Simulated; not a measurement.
Values are calculated unless marked as measured or tabulated.
The curium ion Cm2+, 94 electrons, occupied as [Xe] 4f14 5d10 5f8 6p6 7s2 (not the ground configuration). Level of theory: Dirac Kohn-Sham, OLYP, spin-unpolarised, spherical densities, point nucleus; open shells fill j = l - 1/2 first (a radial shooting solver on a logarithmic mesh with Libxc functionals).

Spin-orbit splittings of the eigenvalues, e(l+1/2) - e(l-1/2), with zeta = 2 splitting/(2l+1) and mean radii in bohr:

2p: occ. 6; splitting (eV) 4744; zeta (eV) 3162; <r> j=l-1/2 0.04253; <r> j=l+1/2 0.05333
3p: occ. 6; splitting (eV) 1106; zeta (eV) 737.1; <r> j=l-1/2 0.1292; <r> j=l+1/2 0.1485
3d: occ. 10; splitting (eV) 218.7; zeta (eV) 87.49; <r> j=l-1/2 0.1277; <r> j=l+1/2 0.1334
4p: occ. 6; splitting (eV) 294.8; zeta (eV) 196.5; <r> j=l-1/2 0.2960; <r> j=l+1/2 0.3336
4d: occ. 10; splitting (eV) 53.40; zeta (eV) 21.36; <r> j=l-1/2 0.3285; <r> j=l+1/2 0.3395
4f: occ. 14; splitting (eV) 14.44; zeta (eV) 4.124; <r> j=l-1/2 0.3247; <r> j=l+1/2 0.3300
5p: occ. 6; splitting (eV) 73.40; zeta (eV) 48.93; <r> j=l-1/2 0.6350; <r> j=l+1/2 0.7150
5d: occ. 10; splitting (eV) 10.94; zeta (eV) 4.376; <r> j=l-1/2 0.7897; <r> j=l+1/2 0.8173
5f: occ. 8; splitting (eV) 1.454; zeta (eV) 0.4155; <r> j=l-1/2 1.168; <r> j=l+1/2 1.198
6p: occ. 6; splitting (eV) 12.65; zeta (eV) 8.434; <r> j=l-1/2 1.473; <r> j=l+1/2 1.694
6d: occ. 0; splitting (eV) 1.056; zeta (eV) 0.4223; <r> j=l-1/2 2.332; <r> j=l+1/2 2.435

Time and hardware: the calculation behind this took 0.3 s of wall time on one thread (processor not recorded).
